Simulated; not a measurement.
PBE-D3(BJ) against CCSD(T) for NbH4, multiplicity 2. Each level is taken at its own relaxed geometries (where no basis is named, def2-TZVP with def2 ECPs; no orbitals frozen; DFT functionals carry a dispersion term only where D3 is named).

The structure compared is the lowest at CCSD(T) among those that both levels reach and that pass the checks made (modes over 15 cm⁻¹, clear bonding, no singlet with degenerate open orbitals and, where defined, T1 under 0.022 for singlets or 0.03 for open shells and <S²> within 0.1 of the pure value). Its geometry at CCSD(T):

```xyz
5

Nb     0.0000     0.0000     0.0000
H      1.3990     0.0000     1.0718
H      0.0000     1.3990    -1.0718
H     -1.3990     0.0000     1.0718
H      0.0000    -1.3990    -1.0718
```
Charge 0, spin multiplicity 2.

```
quantity                                  HF  PBE-D3(BJ)  PBE0-D3(BJ)    MP2  CCSD(T)
-------------------------------------  -----  ----------  -----------  -----  -------
mean Nb–H bond (Å)                     1.778         [?]        1.759  1.749    1.762
highest mode (cm⁻¹)                     1913         [?]         1869   1941     1881
harmonic zero-point energy (kcal/mol)  13.70         [?]        14.30  14.11    13.48
```

**Question.** Estimate the withheld PBE-D3(BJ) values from the levels shown.

**Answer.** 
- mean Nb–H bond (Å), PBE-D3(BJ): 1.767
- highest mode (cm⁻¹), PBE-D3(BJ): 1814
- harmonic zero-point energy (kcal/mol), PBE-D3(BJ): 14.03

PBE-D3(BJ) − CCSD(T): mean Nb–H bond (Å) +0.005; highest mode (cm⁻¹) -66; harmonic zero-point energy (kcal/mol) +0.55.

The ab initio and DFT runs are unrestricted. HF and MP2 ended on a slightly flattened tetrahedron, the two functionals and CCSD(T) on a slightly elongated one; these are opposite Jahn–Teller distortions of the d¹ molecule, so the HF and MP2 columns probably describe a state with the unpaired electron in a different d orbital. Only some starts were tried; other isomers or loose complexes may lie lower. Modes are matched by rank, not by symmetry. 

CCSD(T) is a level with limits of its own, so these are differences from it and not errors. Differences are taken before rounding.
Like structures have the same bonds, angles within 12° and torsions within 30°; open shells and d-metal species must also agree within 0.045 Å and 12 % in the top mode, and such a diatomic may not be both longer by over 0.015 Å and stiffer by over 3 % at one level, to screen out the grossest mismatches of electronic state.
Spin–orbit coupling is left out, which matters for heavy atoms. The multiplicity was held at 2; other spin states were not compared, and one may lie lower.
CCSD(T): Frozen orbitals beyond the core potentials: 0.
Bonds are judged by distance (1.2 times the sum of covalent radii, 1.32 for bridging hydrogen, 1.5 where pieces are held stiffly; atoms across a flat four-ring of two O, N, S or halogen bridges, and doubly bridged s-block atoms, are not joined).
